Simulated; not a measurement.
Members of the series CXY, Y = hydroxy; each row names its spin state. Isolated molecules, 0 K electronic values unless said otherwise. One relaxed conformer stands for each flexible species; it need not be the lowest. Strings in code marks are SMILES.

Quantity: adiabatic spin-state energy, in kJ/mol. For a triplet the (2e,2o) space is a single restricted open-shell determinant. The restricted reference of `O[C]S` and `C=C[C]O` is unstable towards unrestricted orbitals.

A: `O[C]S`: multiplicity 3 minus multiplicity 1
B: `N[C]O`: multiplicity 3 minus multiplicity 1
C: `C=C[C]O`: multiplicity 3 minus multiplicity 1

**Question.** Put the candidates in order of adiabatic spin-state energy, lowest first, for frozen-core SC-NEVPT2@CASSCF(2e,2o)/cc-pVTZ // PBE0-D3(BJ)/def2-TZVP.

**Answer.** C (81.4 kJ/mol), A (143.0 kJ/mol), B (247.0 kJ/mol)
